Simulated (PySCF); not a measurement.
# Rn⁺: ionisation energy

Rn⁺ [Xe] 4f14 5d10 6s2 6p5 (2P) → Rn²⁺ [Xe] 4f14 5d10 6s2 6p4 (3P), as a difference of total energies. Computed with PySCF 2.14 in x2c-TZVPPall with one added diffuse shell each of s, p, d, f type (12s8p7d4f, 99 functions), with scalar relativity by spin-free X2C-1e. Correlated levels: valence: [Xe] 4f14 5d10 frozen; valence and next inner shell: [Kr] 4d10 4f14 frozen. The calculations carry no spin-orbit coupling.

Order these methods by the ionisation energy they give, lowest first.
A. UHF
B. SCS-MP2 (valence)
C. M06
D. PBE0

A (18.853 eV), B (19.530 eV), C (19.662 eV), D (19.876 eV).

Spin-orbit coupling is strong in these open shells (close to jj coupling). The scalar numbers leave it out and a first-order estimate fails, so it can dominate the gap to the real levels.

Errors of the correlated levels include the incompleteness of this basis and the frozen core.

For comparison: 18.99 ± 0.06 eV (theoretical estimate listed by NIST; NIST Atomic Spectra Database, ionization energies).
